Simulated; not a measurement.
Reactions of C$_{2}$H$_{8}$AlB, SMILES `C[B](C)[AlH2]`.

Gas-phase electronic energies from the program, PBE0-D4/def2-TZVP geometries. CCSD(T)/CBS is the MP2 limit (def2-TZVPP, def2-QZVPP) plus CCSD(T) − MP2 in def2-TZVPP, frozen cores. This one scheme is used for every species. Double bonds are as drawn, so ΔE can hold a change between cis and trans. DFT in def2-TZVPP. For Ge, Sc, Se outer-core shells are correlated without core-valence functions, which leaves a few kJ/mol of doubt a bond. Scalar relativity is left out up to krypton. Each species was taken in one conformer, which may not be the lowest. Close contacts that the SMILES don't draw, and that count in the energies: S···Al 2.52 Å in `[AlH2][SiH2]CS[SiH3]`.

```
                                                                     reaction  B2PLYP (kJ/mol)  CCSD/CBS(def2) (kJ/mol)  PBE0-D4 (kJ/mol)  CCSD(T)/CBS(def2) (kJ/mol)
         `C[B](C)[AlH2]` + `N/C=C/[SiH3]` → `C[BH][AlH2]` + `C/C(N)=C\[SiH3]`               37                       35                37                          35
                  `C[B](C)[AlH2]` + `[OH][GeH]` → `C[O][GeH]` + `C[BH][AlH2]`               93                       97                98                          98
                  `C[B](C)[AlH2]` + `N=C[SeH]` → `[AlH2]/[N]=C\[SeH]` + `CBC`             -150                     -138              -132                        -138
    `C[B](C)[AlH2]` + `[SiH3]SC[SiH2]Cl` → `[AlH2][SiH2]CS[SiH3]` + `CB(C)Cl`              -86                      -84              -102                         -90
                            `C[B](C)[AlH2]` + `O=CO` → `CB(C)OC=O` + `[AlH3]`             -151                     -150              -137                        -149
  `C[B](C)[AlH2]` + `CO[SiH2]S[SiH2]F` → `CO[B](C)[AlH2]` + `C[SiH2]S[SiH2]F`              -51                      -46               -54                         -49
                                  `C[B](C)[AlH2]` + BH₃ → `BB(C)C` + `[AlH3]`              -31                      -29               -31                         -28
`C[B](C)[AlH2]` + `C[O][Sc]([F])[F]` → `CO[B](C)[AlH2]` + `[CH3][Sc]([F])[F]`               66                       62                61                          61
                        `C[B](C)[AlH2]` + `CC=S` → `CB(C)C=S` + `[CH3][AlH2]`              -82                      -79               -75                         -81
         `C[B](C)[AlH2]` + `N[SiH2][SiH3]` → `[AlH2][NH][SiH2][SiH3]` + `CBC`             -155                     -151              -139                        -151
```

Largest T1 diagnostic: 0.016, for `C[O][Sc]([F])[F]`.

Wall times of runs on species here (4 to 14 atoms): PBE0-D4/def2-TZVPP single point (27 runs), 0.35 to 7.5 s each on 2 to 4 threads, plus one NVIDIA H100 GPU for one of the runs; MP2/def2-QZVPP single point (21 runs), 3.5 to 46 s each on 2 to 4 threads, plus one NVIDIA H100 GPU for one of the runs; PBE0-D4/def2-TZVP relaxation (27 runs), 1.1 s to 3.9 min each on 2 to 4 threads, plus one NVIDIA H100 GPU for one of the runs; PBE0-D4/def2-TZVP vibrational analysis (20 runs), 3.5 s to 4.8 min each on 2 to 4 threads. They ran on various AMD EPYC, Arm Neoverse and Intel Xeon processors (where recorded). Some hosts and some GPUs were shared with other jobs. The program was a development build.
